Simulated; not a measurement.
Consider the substitution at a C–Si bond: `N=C(O)[SiH2][SeH]` + H–F → `N=C(O)F` + `[SiH3][SeH]`.

Isolated molecules relaxed with PBE0-D4/def2-TZVP; ΔE leaves out vibrations. CBS: MP2 limit from def2 TZ/QZ plus the TZ coupled-cluster correction, frozen cores. This one scheme is used for every species. Functionals use def2-TZVPP. B3LYP here is the variant with VWN-RPA as its local correlation; programs differ in this. For Se outer-core shells are correlated without core-valence functions, which leaves a few kJ/mol of doubt a bond. Scalar relativity is left out up to krypton. One conformer a species, not always the lowest.

(1) Is it downhill or uphill in electronic energy at CCSD(T)/CBS, and by how much? (Estimate.)

(2) What do these levels give: PBE-D4, PBE0-D4, B3LYP-D4, ωB97M-V, PBE, r2SCAN, B3LYP, HF/def2-TZVPP, MP2/def2-TZVPP, SCS-MP2/def2-TZVPP, MP2/def2-QZVPP, MP2/CBS(def2)? (An estimate is asked.)

Largest T1 diagnostic among the species: 0.013.

Results:

(1) The calculation gave: Uphill: ΔE = +27.8 kJ/mol.

(2) The program gave: PBE-D4 13.8, PBE0-D4 10.3, B3LYP-D4 13.7, ωB97M-V 9.0, PBE 6.6, r2SCAN 2.1, B3LYP 2.2, HF/def2-TZVPP -15.4, MP2/def2-TZVPP 27.5, SCS-MP2/def2-TZVPP 19.9, MP2/def2-QZVPP 32.6, MP2/CBS(def2) 35.9 kJ/mol.

In def2-TZVPP, CCSD(T) changes the Hartree–Fock value by +34.9 kJ/mol (the triples alone add +4.6 kJ/mol) and MP2 changes it by +42.9 kJ/mol. The D4 term adds +11.5 kJ/mol with B3LYP and +6.6 kJ/mol with PBE0; it sums over pairs of atoms, weighted by their polarisabilities, and B3LYP, whose exchange is more repulsive, gets the larger term.

Wall-clock times of runs on species here (2 to 10 atoms): CCSD(T)/def2-QZVPP single point, 0.75 s on 2 threads; B3LYP-D4/def2-TZVPP single point (4 runs), 0.25 to 7 s each on 2 to 4 threads; MP2/def2-QZVPP single point (3 runs), 6.5 to 34 s each on 2 to 4 threads; PBE0-D4/def2-TZVP vibrational analysis (3 runs), 1.2 to 36 s each on 2 threads. They ran on Arm Neoverse V1 or Arm Neoverse V2 (where recorded). Some hosts were shared, so the times are rough. The program was a development build.
